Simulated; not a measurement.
`F/C=C/C(F)(F)F` → `FC1(F)CC1(F)F`  (isomerisation)

Calculated with an electronic-structure code (gas phase, PBE0-D4/def2-TZVP geometries, no zero-point term in ΔE). CCSD(T)/CBS adds triple-zeta CCSD(T) − MP2 to the extrapolated MP2 energy (def2 sets, frozen cores). Functionals use def2-TZVPP. B3LYP here is the variant with VWN-RPA as its local correlation; programs differ in this.

Q: Is it downhill or uphill in electronic energy at CCSD(T)/CBS, and by how much? (An estimate is asked.)

A: the program gave: Uphill: ΔE = +1.21 eV.

Q: What do these levels give: LDA (SPW92), B3LYP-D4, r2SCAN0-D4, BHLYP-D4, PBE, r2SCANh, HF/def2-SVP, MP2/def2-SVP, HF/def2-TZVPP, SCS-MP2/def2-TZVPP, MP2/def2-QZVPP, MP2/CBS(def2)? (An estimate is asked.)

A: the program gave: LDA (SPW92) 0.93, B3LYP-D4 1.21, r2SCAN0-D4 1.08, BHLYP-D4 1.21, PBE 1.04, r2SCANh 1.10, HF/def2-SVP 1.28, MP2/def2-SVP 1.14, HF/def2-TZVPP 1.32, SCS-MP2/def2-TZVPP 1.21, MP2/def2-QZVPP 1.17, MP2/CBS(def2) 1.17 eV.

Largest T1 diagnostic among the species: 0.012.

In def2-TZVPP, CCSD(T) changes the Hartree–Fock value by −0.11 eV (the triples alone add +0.01 eV) and MP2 changes it by −0.15 eV. From BLYP to BHLYP (50 % exact exchange), in def2-TZVPP and without D4, ΔE moves by −0.05 eV. Leaving LDA and LC-ωPBE aside and taking each functional with its dispersion term where it has one, the values, not all of them listed here, spread over 0.24 eV, from PBE0-D4 to BLYP-D4. LDA lies −0.12 eV from PBE without D4.

Wall times of runs on species here (9 atoms): BLYP-D4/def2-TZVPP single point (2 runs), 1.9 to 2.7 s each on 2 to 4 threads; CCSD(T)/def2-TZVPP single point (2 runs), 4.6 s to 5.4 min each on 2 to 4 threads, plus one NVIDIA H100 GPU for one of the runs. The processor was Arm Neoverse V1 (where recorded). Some hosts and some GPUs were shared with other jobs. The program was a development build.
